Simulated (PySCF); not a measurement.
Ru (SMILES [Ru]), quintet (core potentials on Ru).

Here is a job for PySCF.
```python
from pyscf import gto, scf, dft

mol = gto.M(
    atom='''
Ru    0.000000    0.000000    0.000000
''',
    basis='def2-sv(p)',
    ecp={'Ru': 'def2-sv(p)'},
    charge=0,
    spin=4,
    verbose=3,
)

mf = dft.UKS(mol)
mf.xc = 'camb3lyp'
mf.kernel()
```

What <S^2> does CAMB3LYP/def2-SV(P) run with PySCF give?

6.001

Predict the HOMO energy from CAMB3LYP/def2-SV(P).

-6.24 eV

What total energy does CAMB3LYP/def2-SV(P) give?

-94.7312 Eh

Predict the number of basis functions from CAMB3LYP/def2-SV(P).

24

What dipole moment does CAMB3LYP/def2-SV(P) give?

0.00 D

These values belong to the state on which the SCF converged, which isn't shown to be the lowest.
